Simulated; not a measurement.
Reactions of Cl2H4SiSn, SMILES `[SiH3][SnH]([Cl])[Cl]`.

Gas-phase electronic energies from the program, PBE0-D4/def2-TZVP geometries. CCSD(T)/CBS adds triple-zeta CCSD(T) − MP2 to the extrapolated MP2 energy (def2 sets, frozen cores). This one scheme is used for every species. DFT in def2-TZVPP. B3LYP here is the variant with VWN-RPA as its local correlation; programs differ in this. Elements past krypton have def2 core potentials. For Ga, Ge, Se, Sn outer-core shells are correlated without core-valence functions, which leaves a few kJ/mol of doubt a bond. Scalar relativity is left out up to krypton. Each species was taken in one conformer, which may not be the lowest.

| reaction | PBE0-D4 (kJ/mol) | B3LYP-D4 (kJ/mol) | CCSD(T)/CBS(def2) (kJ/mol) |
| --- | --- | --- | --- |
| `[SiH3][SnH]([Cl])[Cl]` + `C#[C][SnH2][Cl]` → `C#[C][SnH]([Cl])[Cl]` + `[SiH3][SnH2][Cl]` | 9 | 11 | 8 |
| `[SiH3][SnH]([Cl])[Cl]` + `[CH3][AlH][Cl]` → `[SiH3][CH2][AlH][Cl]` + `[Cl][SnH2][Cl]` | 32 | 33 | 29 |
| `[SiH3][SnH]([Cl])[Cl]` + `[Cl][Ga]([Cl])[SeH]` → `[Cl][SnH]([Cl])[SeH]` + `[SiH3][Ga]([Cl])[Cl]` | 29 | 27 | 27 |
| `[SiH3][SnH]([Cl])[Cl]` + `F[C@H]1[C@H](F)C1(F)F` → `[F][Sn]([SiH3])([Cl])[Cl]` + `F[C@H]1[C@H](F)[C@H]1F` | -122 | -132 | -138 |
| `[SiH3][SnH]([Cl])[Cl]` + `CN[SiH](N)N` → `C[NH][SnH]([Cl])[Cl]` + `N[SiH](N)[SiH3]` | 107 | 110 | 106 |
| `[SiH3][SnH]([Cl])[Cl]` + `C[CH2][Ga]([CH3])[Cl]` → `[SiH3][Sn]([Cl])([Cl])[Cl]` + `C[CH2][GaH][CH3]` | 53 | 50 | 52 |
| `[SiH3][SnH]([Cl])[Cl]` + H₂O → `[OH][SnH]([Cl])[Cl]` + SiH₄ | 21 | 10 | 11 |
| `[SiH3][SnH]([Cl])[Cl]` + `C[O][GeH2][CH3]` → `C[O][GeH]([CH3])[SiH3]` + `[Cl][SnH2][Cl]` | 22 | 24 | 26 |
| `[SiH3][SnH]([Cl])[Cl]` + `C[SiH2]O[SiH3]` → `[SiH3][SnH2][Cl]` + `C[SiH2]O[SiH2]Cl` | -17 | -12 | -14 |
| `[SiH3][SnH]([Cl])[Cl]` + `CO[SiH](Cl)OC` → `C[O][SnH]([Cl])[Cl]` + `CO[SiH]([SiH3])Cl` | 123 | 126 | 123 |

Largest T1 diagnostic: 0.013, for `[F][Sn]([SiH3])([Cl])[Cl]`.

Wall-clock times of runs on species here (3 to 15 atoms): PBE0-D4/def2-TZVPP single point (29 runs), 0.2 to 15 s each on 2 to 4 threads, plus one NVIDIA H100 GPU for 2 of the runs; PBE0-D4/def2-TZVP vibrational analysis (25 runs), 0.8 s to 6.1 min each on 2 to 4 threads, plus one NVIDIA H100 GPU for 3 of the runs. They ran on various AMD EPYC, Arm Neoverse and Intel Xeon processors (where recorded). Some hosts and some GPUs were shared with other jobs. The program was a development build.
